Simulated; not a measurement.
A made-up structure of CHAlLiSi, doublet:

Li1  (-2.239, -2.237, 0.641)
Al2  (-0.853, -0.709, 0.298)
C3  (0.235, 0.201, -0.079)
Si4  (0.848, 1.505, -0.001)
H5  (2.010, 1.240, -0.858)
(Å)

It is relaxed with PBE-D4/def2-SVP and then PBE0-D4/def2-TZVP. Atoms count as bonded within 1.22 times the sum of their covalent radii (H–H: 0.88 Å). The end point is not checked to be a true minimum.

Question: Does its bonding change? (Judge from chemistry; the calculation decides.)

Answer: By the calculation: Yes. Formed: none; broken: Al2–Si4.

Where it ends: The first stage lowers the energy by 5.82 eV in 7 steps. It ends as CHAlLiSi ([Li][Al][C][SiH]):
Li1  (-2.781, -2.736, 0.812)
Al2  (-1.043, -0.891, 0.355)
C3  (0.286, 0.253, -0.094)
Si4  (1.139, 1.723, -0.110)
H5  (2.400, 1.651, -0.962)
(Å)

Labels in which every atom is bracketed show which atoms are joined, not bond orders.

For scale, one of the runs: PBE0-D4/def2-TZVP relaxation, 125 basis functions, launched by `dft run in.yaml --threads 2 --pin off --events-out ev --progress --plain --max-ram 4352MiB`. The run took about 32 s on 2 CPU threads of an Arm Neoverse V1 (shared host).
